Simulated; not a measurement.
Reaction (substitution at a C–N bond): `NC[SiH](N)F` + H–F → `N[SiH](F)CF` + NH₃

Computed with an electronic-structure code on PBE0-D4/def2-TZVP structures; ΔE is electronic, products minus reactants. CBS: MP2 limit from def2 TZ/QZ plus the TZ coupled-cluster correction, frozen cores. This one scheme is used for every species. Functionals use def2-TZVPP. One conformer a species, not always the lowest.

```tsv
species	r2SCAN0-D4 energy (Eh)
`NC[SiH](N)F`	-541.19625
H–F	-100.43391
`N[SiH](F)CF`	-585.08012
NH₃	-56.54149
```

(1) Work out ΔE.

Largest T1 diagnostic among the species: 0.011.

Results:

(1) ΔE = (-585.08012) + (-56.54149) − (-541.19625) − (-100.43391) = 0.00855 Eh = +5.4 kcal/mol. CCSD(T)/CBS gives +6.8 kcal/mol.

From BLYP to BHLYP (50 % exact exchange), in def2-TZVPP and without D4, ΔE moves by +2.1 kcal/mol. In def2-TZVPP, CCSD(T) changes the Hartree–Fock value by +4.1 kcal/mol (the triples alone add +0.4 kcal/mol) and MP2 changes it by +6.0 kcal/mol.

Wall times of runs on species here: PBE0-D4/def2-TZVP vibrational analysis (4 runs), 1.2 s to 3.4 min each. They ran on 2 to 4 threads of AMD EPYC 7R13 or Intel Xeon Platinum 8259CL (where recorded). Some shared hosts; development build.
